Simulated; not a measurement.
Q: The mean radii <r> (bohr) of the occupied orbitals of an atom or ion are listed with their occupations. Method: scalar-relativistic Kohn-Sham, PBE, spin-polarised, spherical densities, finite nucleus; Fermi nuclear charge, rms radius of each element as measured or else 0.836 A^(1/3) + 0.57 fm; computed with a radial shooting solver on a logarithmic mesh with Libxc functionals.

| orbital | occ. | <r> |
|---|---|---|
| 1s down | 1 | 0.01016 |
| 1s up | 1 | 0.01016 |
| 2s up | 1 | 0.04262 |
| 2s down | 1 | 0.04262 |
| 2p up | 3 | 0.04255 |
| 2p down | 3 | 0.04255 |
| 3s up | 1 | 0.1111 |
| 3s down | 1 | 0.1111 |
| 3p up | 3 | 0.1201 |
| 3p down | 3 | 0.1201 |
| 3d up | 5 | 0.1107 |
| 3d down | 5 | 0.1107 |
| 4s up | 1 | 0.2370 |
| 4s down | 1 | 0.2370 |
| 4p up | 3 | 0.2646 |
| 4p down | 3 | 0.2646 |
| 4d up | 5 | 0.2732 |
| 4d down | 5 | 0.2732 |
| 4f up | 7 | 0.2599 |
| 4f down | 7 | 0.2599 |
| 5s up | 1 | 0.4693 |
| 5s down | 1 | 0.4692 |
| 5p up | 3 | 0.5404 |
| 5p down | 3 | 0.5403 |
| 5d up | 5 | 0.6096 |
| 5d down | 5 | 0.6096 |
| 6s up | 1 | 0.9434 |
| 6s down | 1 | 0.9442 |
| 5f up | 7 | 0.7252 |
| 5f down | 6 | 0.7258 |
| 6p up | 3 | 1.129 |
| 6p down | 3 | 1.130 |

Name the element and its charge. Open shells, if any, are filled with parallel spins first.

A: Z = 110, darmstadtium, charge +11: Ds11+ in [Rn] 5f13. The 1s radius gives Z: for a bare nucleus <r> = (2 gamma + 1)/(2Z) with gamma = sqrt(1 - (Z/c)^2), 0.009967 bohr for Z = 110, and screening makes it slightly larger (0.01016 here). The occupations add up to 99, and the charge is Z minus that.

The run behind this took 0.36 s (wall time) on one thread (processor not recorded).
